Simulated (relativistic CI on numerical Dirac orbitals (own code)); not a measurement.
## Calculated levels, Md XCVI

Computed by Dirac-Coulomb-Breit CI, separate exchange-only KLI orbitals for each configuration, QED by a radiative potential, unscaled Slater integrals (own radial code, finite nucleus).

CI space (outside the closed core 1s2): 2s2.2p2, 2s.2p3, 2p4, 2s2.2p.3s, 2s2.2p.3p, 2s2.2p.3d, 2p3.3s, 2p3.3p, 2p3.3d, 2s.2p2.3s, 2s.2p2.3p, 2s.2p2.3d, 2s2.2p.4s, 2s2.2p.4p, 2s2.2p.4d, 2s2.2p.4f. Levels of other configurations are missing.

The lowest level is 2s2.2p2 3P_0, with 67 % of that term; Hund's rules for 2s2.2p2 give 3P with J = 0, in agreement.

| No. | Configuration | Term | J | E (eV) | % | Next component (%) |
| --- | --- | --- | --- | --- | --- | --- |
| 1 | 2s2.2p2 | 3P | 0 | 0.0 | 67 | 33 1S |
| 2 | 2s2.2p2 | 3P | 1 | 6405.5 | 100 |  |
| 3 | 2s2.2p2 | 1D | 2 | 6419.5 | 66 | 34 3P |
| 4 | 2s.2p3(2P°) | 3P° | 2 | 6927.7 | 50 | 23 5S° |
| 5 | 2s.2p3(2P°) | 1P° | 1 | 7067.6 | 32 | 29 3D° |
| 6 | 2s2.2p2 | 3P | 2 | 12901.2 | 66 | 34 1D |
| 7 | 2s2.2p2 | 1S | 0 | 13003.2 | 67 | 33 3P |
| 8 | 2s.2p3(4S°) | 5S° | 2 | 13303.1 | 51 | 46 3D° |
| 9 | 2s.2p3(2D°) | 3D° | 3 | 13346.8 | 100 |  |
| 10 | 2s.2p3(2P°) | 3P° | 0 | 13470.1 | 100 |  |
| 11 | 2s.2p3(4S°) | 3S° | 1 | 13503.6 | 54 | 44 3D° |
| 12 | 2s.2p3(2D°) | 1D° | 2 | 13505.1 | 74 | 21 3D° |
| 13 | 2s.2p3(2P°) | 3P° | 1 | 13512.8 | 65 | 33 1P° |
| 14 | 2p4 | 3P | 2 | 14057.0 | 67 | 33 1D |
| 15 | 2p4 | 1S | 0 | 14160.9 | 66 | 34 3P |
| 16 | 2s.2p3(2P°) | 3P° | 2 | 19898.3 | 50 | 21 5S° |
| 17 | 2s.2p3(2P°) | 1P° | 1 | 20037.6 | 34 | 27 3D° |
| 18 | 2p4 | 3P | 1 | 20513.6 | 100 |  |
| 19 | 2p4 | 1D | 2 | 20527.7 | 67 | 33 3P |
| 20 | 2s2.2p.3s | 3P° | 0 | 22662.0 | 100 |  |
| 21 | 2s2.2p.3s | 3P° | 1 | 22665.0 | 67 | 33 1P° |
| 22 | 2s2.2p.3p | 3D | 1 | 22805.0 | 74 | 22 1P |
| 23 | 2s2.2p.3p | 3P | 0 | 22899.3 | 66 | 33 1S |
| 24 | 2s.2p2(3P)<4P>.3s | 5P | 1 | 23155.5 | 38 | 33 3S |
| 25 | 2s.2p2(3P)<4P>.3s | 3P | 0 | 23227.0 | 66 | 32 1S |
| 26 | 2s.2p2(1S)<2S>.3p | 3P° | 1 | 23315.4 | 33 | 19 5D° |
| 27 | 2s.2p2(1S)<2S>.3p | 3P° | 0 | 23320.3 | 54 | 38 5D° |
| 28 | 2s2.2p.3p | 3D | 2 | 24738.4 | 51 | 33 1D |
| 29 | 2s2.2p.3p | 3P | 1 | 24740.6 | 49 | 30 3S |
| 30 | 2s2.2p.3d | 3F° | 2 | 24830.2 | 75 | 20 1D° |
| 31 | 2s2.2p.3d | 3D° | 1 | 24858.7 | 50 | 33 1P° |
| 32 | 2s.2p2(1S)<2S>.3p | 3P° | 2 | 25229.1 | 34 | 16 5P° |
| 33 | 2s.2p2(3P)<4P>.3p | 3D° | 1 | 25246.5 | 29 | 27 3P° |
| 34 | 2s2.2p.3d | 3F° | 3 | 25275.3 | 45 | 33 1F° |
| 35 | 2s2.2p.3d | 3P° | 2 | 25278.9 | 43 | 32 3D° |
| 36 | 2s.2p2(1S)<2S>.3d | 3D | 1 | 25328.4 | 49 | 32 5F |
| 37 | 2s.2p2(1S)<2S>.3d | 3D | 2 | 25332.1 | 30 | 17 3F |
| 38 | 2s.2p2(1S)<2S>.3d | 3D | 3 | 25759.7 | 40 | 15 5D |
| 39 | 2s.2p2(1S)<2S>.3d | 3D | 2 | 25782.6 | 27 | 24 3F |
| 40 | 2p4 | 3P | 0 | 27077.5 | 66 | 34 1S |
| 41 | 2s2.2p.3s | 3P° | 2 | 29189.2 | 99 | 1 2p3.3s 3P° |
| 42 | 2s2.2p.3s | 1P° | 1 | 29203.9 | 66 | 33 3P° |
| 43 | 2s2.2p.3p | 3D | 2 | 29368.4 | 48 | 33 1D |
| 44 | 2s2.2p.3p | 3P | 1 | 29369.0 | 49 | 28 3S |
| 45 | 2s.2p2(3P)<4P>.3s | 5P | 2 | 29537.2 | 83 | 8 3P |

Energies count from the lowest computed level; ° marks odd parity. Percentages are summed over parent terms; the parents shown are those of the largest component, closed shells are left out there, and <> holds an intermediate term.

The mean weight of the leading LS term, summed over parents, in these 45 levels is 60 %, and that of the leading jj configuration (from the same eigenvectors) 99 %, so jj coupling describes them better and the LS labels are nominal.

At this charge energies of transitions that change n are usually good to better than 1 %, and those within a shell (Δn = 0) to a few per cent.

LS names give the leading component of a level, which can be under half, so a name can repeat, a term be missing and a line seem to break the LS rules.

Cost: the calculation behind this took 1.4 s of wall time on one thread (processor not recorded).
